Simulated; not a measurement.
Cartesian coordinates in Å:
```
C 0.8318 -0.0433 1.0655
Ge -0.1450 -0.0026 -0.5768
O -1.8672 0.1538 -0.3246
F 0.3708 1.2794 -1.6119
F 0.1361 -1.4074 -1.5406
H 0.4984 -0.8908 1.6636
H 0.6553 0.8812 1.6143
H 1.8950 -0.1433 0.8504
H -2.3754 0.1730 -1.1398
```

Charge 0, multiplicity 1.

(1) List the PBE0/def2-TZVPP orbital energies in eV. (Estimate.)

Answers

(1) The calculation gave: Occupied: -10861.54, -1359.62, -1209.46, -1209.45, -1209.43, -673.40, -673.40, -523.19, -278.98, -172.55, -122.40, -122.37, -122.29, -35.75, -35.52, -35.24, -35.16, -35.14, -32.44, -31.69, -28.13, -20.64, -16.09, -14.25, -13.23, -12.56, -12.22, -12.17, -12.02, -11.55, -11.25, -10.64, -10.13, -9.74. Lowest empty: 0.05, 1.32, 1.72, 1.78, 2.82, 2.88, 2.91, 4.10.
